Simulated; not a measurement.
Pa79+, 12 electrons, occupied as [Ne] 3s2.

All-electron calculation, Dirac Kohn-Sham, BLYP, spin-unpolarised, spherical densities, finite nucleus; Fermi nuclear charge, rms radius 5.6995 fm. Program: a radial shooting solver on a logarithmic mesh with Libxc functionals.

Energy parts (hartree):
| part | energy |
|---|---|
| total | -18580.9395 |
| kinetic | 23917.2656 |
| electron-nucleus | -43558.7806 |
| Hartree | 1257.6523 |
| exchange-correlation | -197.0768 |

Orbitals (lengths in bohr, moments of r in powers of bohr):
| orbital | occ. | eigenvalue (hartree) | <r^2> | <1/r> | small-component weight |
|---|---|---|---|---|---|
| 1s1/2 | 2 | -4429.204 | 0.0002698 | 120.2 | 1.24e-01 |
| 2s1/2 | 2 | -1044.033 | 0.003882 | 30.73 | 2.99e-02 |
| 2p1/2 | 2 | -1021.302 | 0.002668 | 30.64 | 2.99e-02 |
| 2p3/2 | 4 | -884.1225 | 0.003765 | 22.83 | 2.56e-02 |
| 3s1/2 | 2 | -427.2687 | 0.02204 | 12.20 | 1.19e-02 |

The highest occupied level is 3s1/2 at -11626.6 eV. Summed over all electrons, <r^2> = 0.07277 bohr^2, which gives a Langevin (diamagnetic) susceptibility term of -0.0576 x 10^-6 cm^3/mol. The electron density at the nucleus is 5.693e+06 e/bohr^3. The density falls to 0.001 e/bohr^3 at r = 0.42 bohr. For comparison, the ionisation energy in NIST's Atomic Spectra Database is 11660 eV (theoretical). In exact Kohn-Sham theory the highest level is minus the ionisation energy, but local and semilocal functionals leave it too shallow, through self-interaction and a potential that decays too fast; potentials with the right tail come closer.

Timing: the calculation behind this took 0.04 s (wall time) on one thread (processor not recorded).
